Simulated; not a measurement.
`B[SiH](C)S` + `C=N` → `B[SiH](C)N=C` + H₂S  (ligand exchange at the Si–S bond)

Computed with an electronic-structure code on PBE0-D4/def2-TZVP structures; ΔE is electronic, products minus reactants. CCSD(T)/CBS is the MP2 limit (def2-TZVPP, def2-QZVPP) plus CCSD(T) − MP2 in def2-TZVPP, frozen cores. This one scheme is used for every species. Functionals use def2-TZVPP. B3LYP here is the variant with VWN-RPA as its local correlation; programs differ in this. Each species was taken in one conformer, which may not be the lowest.

```
             level  ΔE (kcal/mol)  difference from CCSD(T)/CBS
            PBE-D4            6.5                          0.7
         r2SCAN-D4            5.8                          0.0
           PBE0-D4            6.6                          0.8
          B3LYP-D4            4.6                         -1.2
           ωB97X-V            5.5                         -0.3
           ωB97M-V            5.4                         -0.4
              PBE0            6.7                          0.9
    MP2/def2-TZVPP            5.3                         -0.5
   CCSD/def2-TZVPP            5.1                         -0.7
CCSD(T)/def2-TZVPP            5.3                         -0.5
     HF/def2-QZVPP            3.9                         -1.9
    MP2/def2-QZVPP            5.5                         -0.3
SCS-MP2/def2-QZVPP            5.1                         -0.7
      HF/CBS(def2)            3.8                         -2.0
     MP2/CBS(def2)            5.8                          0.0
    CCSD/CBS(def2)            5.5                         -0.3
       CCSD(T)/CBS            5.8                            0
```

Largest T1 diagnostic among the species: 0.012.

In def2-TZVPP, CCSD(T) changes the Hartree–Fock value by +1.2 kcal/mol (the triples alone add +0.2 kcal/mol) and MP2 changes it by +1.2 kcal/mol.

CCSD(T)/CBS has its own doubt, a few kJ/mol and more with outer-core shells, so smaller differences from it don't rank the levels.

Wall times of runs on species here (3 to 13 atoms): PBE0-D4/def2-TZVPP single point (4 runs), 0.25 to 8.5 s each on 2 to 4 threads; B3LYP-D4/def2-TZVPP single point (4 runs), 0.25 to 13 s each on 2 to 4 threads; B97M-V/def2-TZVPP single point (3 runs), 0.55 to 23 s each on 2 threads; PBE0-D4/def2-TZVP vibrational analysis (3 runs), 2.9 s to 5.8 min each on 2 threads; MP2/def2-QZVPP single point (2 runs), 22 to 56 s each on 2 to 4 threads; CCSD(T)/def2-TZVPP single point (4 runs), 0.3 s to 13 min each on 2 to 4 threads. They ran on Arm Neoverse N1 or Arm Neoverse V2 (where recorded). Some hosts were shared, and the program was a development build.
